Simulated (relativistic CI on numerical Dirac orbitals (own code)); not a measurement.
**Inner-shell lines of At LXXII**

Computed by Dirac-Coulomb-Breit CI, KLI orbitals optimised for each configuration, model QED, valence Slater integrals scaled by 0.9 (own radial code, finite nucleus).

Configurations in the expansion (outside the closed core 1s2 2p6): 2s2 3s2 3p2, 2s 3s2 3p3, 2s 3s2 3p2 4p, 2s 3s 3p3 4p, 2s2 3s 3p3, 2s 3s 3p4. Levels of other configurations are missing.

The table holds the strongest lines. The upper levels have an inner-shell vacancy. Auger decay, open to those above the ionisation limit, is not computed, and radiative decays to configurations outside the model are missing too. Absolute energies can be off by a few tenths of a per cent, and at this charge the scaling can make term splittings too narrow, so close lines can change order. LS names give the leading component, which can be well under half, for lower levels too. Brackets number the levels in order of energy.

```
 E (eV)                      Upper                  Lower   A (s⁻¹)  gA (s⁻¹)
14271.5      2s 3s2 3p3 3P°_2 [16]   2s2 3s2 3p2 1D_2 [3]  5.59e+14  2.79e+15
14275.3      2s 3s2 3p3 3S°_1 [19]   2s2 3s2 3p2 3P_2 [6]  7.68e+14  2.30e+15
14275.7        2s 3s 3p4 3D_3 [34]  2s2 3s 3p3 3P°_2 [14]  7.32e+14  5.12e+15
14278.5      2s 3s2 3p3 1P°_1 [17]   2s2 3s2 3p2 1D_2 [3]  9.61e+14  2.88e+15
14279.5      2s 3s2 3p3 3D°_3 [20]   2s2 3s2 3p2 3P_2 [6]  7.44e+14  5.21e+15
14280.8        2s 3s 3p4 5P_3 [24]   2s2 3s 3p3 5S°_2 [8]  6.04e+14  4.23e+15
14281.6      2s 3s2 3p3 3P°_2 [16]   2s2 3s2 3p2 3P_1 [2]  5.61e+14  2.81e+15
14287.8      2s 3s2 3p3 1D°_2 [21]   2s2 3s2 3p2 3P_2 [6]  3.80e+14  1.90e+15
14978.3        2s 3s 3p4 3D_1 [27]   2s2 3s 3p3 1P°_1 [5]  1.13e+15  3.39e+15
14980.8      2s 3s2 3p3 1P°_1 [17]   2s2 3s2 3p2 3P_0 [1]  8.69e+14  2.61e+15
14984.6        2s 3s 3p4 3P_2 [25]   2s2 3s 3p3 3P°_2 [4]  1.13e+15  5.64e+15
14988.0      2s 3s2 3p3 3S°_1 [19]   2s2 3s2 3p2 3P_1 [2]  1.08e+15  3.24e+15
14990.3      2s 3s2 3p3 1D°_2 [21]   2s2 3s2 3p2 1D_2 [3]  1.11e+15  5.56e+15
15001.1      2s 3s2 3p3 3P°_2 [30]   2s2 3s2 3p2 3P_2 [6]  6.71e+14  3.36e+15
15007.8      2s 3s2 3p3 1P°_1 [31]   2s2 3s2 3p2 3P_2 [6]  1.08e+15  3.24e+15
15009.9        2s 3s 3p4 3D_2 [35]   2s2 3s 3p3 3D°_3 [9]  9.12e+14  4.56e+15
18619.7   2s 3s2 3p2 4p 3D°_3 [50]   2s2 3s2 3p2 1D_2 [3]  2.81e+14  1.97e+15
18641.2   2s 3s2 3p2 4p 3D°_3 [91]   2s2 3s2 3p2 3P_2 [6]  2.90e+14  2.03e+15
18912.8   2s 3s2 3p2 4p 1F°_3 [70]   2s2 3s2 3p2 1D_2 [3]  3.85e+14  2.69e+15
18926.5  2s 3s2 3p2 4p 3D°_3 [123]   2s2 3s2 3p2 3P_2 [6]  2.75e+14  1.92e+15
```

The calculation behind this took 0.52 s of wall time on one thread (processor not recorded).
